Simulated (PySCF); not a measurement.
PySCF 2.14 output of an unrestricted PBEsol calculation on a single atom or ion in cc-pVDZ-X2C (9s8p6d4f1g, 100 functions), with the spin-free X2C one-electron Hamiltonian (Gaussian nucleus):

```
SCF conv_tol = 1e-09
number electrons alpha = 50  beta = 45
    J. P. Perdew, A. Ruzsinszky, G. I. Csonka, O. A. Vydrov, G. E. Scuseria, L. A. Constantin, X. Zhou, and K. Burke.,  Phys. Rev. Lett. 100, 136406 (2008)
    J. P. Perdew, A. Ruzsinszky, G. I. Csonka, O. A. Vydrov, G. E. Scuseria, L. A. Constantin, X. Zhou, and K. Burke.,  Phys. Rev. Lett. 100, 136406 (2008)
cycle= 1 E= -32069.8773239629  delta_E= -0.0198  |g|= 0.174  |ddm|= 0.245
cycle= 2 E= -32069.868321059  delta_E= 0.009  |g|= 0.289  |ddm|= 0.262
cycle= 3 E= -32069.8820646289  delta_E= -0.0137  |g|= 0.00764  |ddm|= 0.171
cycle= 4 E= -32069.8820741894  delta_E= -9.56e-06  |g|= 0.00081  |ddm|= 0.00494
cycle= 5 E= -32069.8820743193  delta_E= -1.3e-07  |g|= 2.9e-05  |ddm|= 0.000592
cycle= 6 E= -32069.8820743197  delta_E= -3.6e-10  |g|= 1.73e-06  |ddm|= 6.63e-05
converged SCF energy = -32069.8820743197  <S^2> = 8.7529414  2S+1 = 6.0009804
```

The run itself started from symmetry-adapted Hartree-Fock orbitals and held the occupation by maximum overlap, on a logarithmic radial grid, so the iterations belong to that start.

Q: Which element, charge and spin multiplicity is this?

A: Bk²⁺ (berkelium, charge +2), multiplicity 6; the state was [Rn] 5f9, one real determinant.

⟨L²⟩ = 24.01 against 30 for a pure H term, so this real determinant mixes terms. Spin-orbit coupling, absent here, splits the open shell strongly.
